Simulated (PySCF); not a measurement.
C4H8OSi, SMILES O1C(=C[C@@H]1[SiH3])C. Atoms are numbered in the order given.

```xyz
14

C      2.5781     0.6107     0.5498
C      1.3036     0.1657    -0.0574
C      0.5102     0.4153    -1.1199
C     -0.4491    -0.6073    -0.5557
Si    -2.0736     0.0440     0.1854
O      0.5227    -0.8096     0.5447
H      2.4034     1.0251     1.5568
H      3.2745    -0.2372     0.6586
H      3.0509     1.3816    -0.0744
H      0.5244     1.0756    -1.9820
H     -0.5677    -1.5442    -1.1270
H     -1.7654     1.2334     1.0250
H     -2.7306    -1.0114     1.0095
H     -2.9983     0.4325    -0.9212
```
Charge 0, spin multiplicity 1.

Coordinates come from a B3LYP-D3(BJ)/def2-SVP optimisation. The structure was generated by enumeration; whether it is a known compound was not checked.

All values below come from PBE/def2-TZVP (PySCF).

ESP charges are fitted to the potential on shells at 1.4 to 2.0 van der Waals radii. Atomic charges (e):

| atom | IAO | Mulliken | Löwdin | ESP fit | meta-Löwdin |
|---|---|---|---|---|---|
| C1 | -0.45 | -0.36 | -0.27 | -0.72 | -0.37 |
| C2 | 0.21 | 0.16 | -0.30 | 0.61 | 0.20 |
| C3 | -0.30 | -0.26 | -0.19 | -0.75 | -0.27 |
| C4 | -0.17 | 0.02 | -0.37 | 0.29 | -0.09 |
| Si5 | 0.56 | 0.13 | 0.27 | 0.11 | 0.43 |
| O6 | -0.36 | -0.25 | 0.25 | -0.39 | -0.35 |
| H7 | 0.17 | 0.14 | 0.14 | 0.21 | 0.14 |
| H8 | 0.17 | 0.14 | 0.14 | 0.20 | 0.14 |
| H9 | 0.17 | 0.13 | 0.14 | 0.20 | 0.14 |
| H10 | 0.16 | 0.12 | 0.13 | 0.27 | 0.13 |
| H11 | 0.16 | 0.11 | 0.14 | 0.08 | 0.13 |
| H12 | -0.10 | -0.02 | -0.02 | -0.02 | -0.07 |
| H13 | -0.11 | -0.02 | -0.03 | -0.04 | -0.08 |
| H14 | -0.11 | -0.03 | -0.03 | -0.04 | -0.08 |

Computed Mayer and Wiberg (Löwdin basis) orders of the bonds:
```json
[
 {"bond": "C1–C2", "Mayer": "0.97", "Wiberg": "1.32"},
 {"bond": "C2–C3", "Mayer": "1.74", "Wiberg": "1.82"},
 {"bond": "C3–C4", "Mayer": "1.03", "Wiberg": "1.20"},
 {"bond": "C4–Si5", "Mayer": "0.96", "Wiberg": "1.10"},
 {"bond": "C2–O6", "Mayer": "1.09", "Wiberg": "1.48"},
 {"bond": "C4–O6", "Mayer": "0.94", "Wiberg": "1.25"},
 {"bond": "C1–H7", "Mayer": "0.95", "Wiberg": "0.88"},
 {"bond": "C1–H8", "Mayer": "0.96", "Wiberg": "0.88"},
 {"bond": "C1–H9", "Mayer": "0.97", "Wiberg": "0.88"},
 {"bond": "C3–H10", "Mayer": "0.95", "Wiberg": "0.88"},
 {"bond": "C4–H11", "Mayer": "0.91", "Wiberg": "0.84"},
 {"bond": "Si5–H12", "Mayer": "0.95", "Wiberg": "0.95"},
 {"bond": "Si5–H13", "Mayer": "0.94", "Wiberg": "0.95"},
 {"bond": "Si5–H14", "Mayer": "0.94", "Wiberg": "0.95"}
]
```
